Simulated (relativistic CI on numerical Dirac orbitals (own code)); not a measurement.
Calculated at this level of theory: Dirac-Coulomb-Breit CI, KLI orbitals optimised for each configuration, model QED (radiative potential, 1s self-energy scaled to tabulated hydrogen-like ionisation energies), unscaled Slater integrals (own radial code, finite nucleus).

The strongest absorption lines from the ground level of an ion, among the configurations computed and to levels below about 998 eV (vacuum wavelength in nm, gf): 1.4348 (0.033), 1.4686 (0.62), 1.4750 (0.41), 1.4803 (0.16), 1.4897 (0.034), 1.4945 (0.081), 4.0365 (2.1), 12.104 (0.35).

Q: Which ion is it?
A. Lr⁴²⁺
B. Bh⁴⁶⁺
C. Es³⁸⁺
D. Bh⁴⁸⁺

A: B. Bh⁴⁶⁺ has 61 electrons and the ground level 4d10 4f14 5s 2S_1/2; the strongest line goes to 4d10 4f14 5p 2P°_3/2. The pattern of lines fixes the number of electrons, and along that sequence the line energies rise steadily with the charge (about as its square where n changes within one kind of shell, about linearly where n is kept but much faster in heavy ions where fine structure, which grows about as Z⁴, sets the gap, and irregularly where shells cross), which fixes Z. Configurations outside the model, such as inner-shell arrays, can give stronger lines. At this charge energies of transitions that change n are usually good to better than 1 %, and those within a shell (Δn = 0) to a few per cent.

LS names give the leading component of a level, which can be under half, so a name can repeat, a term be missing and a line seem to break the LS rules.

Time and hardware: the run behind this needed 2.7 s (wall time) on one thread (processor not recorded).
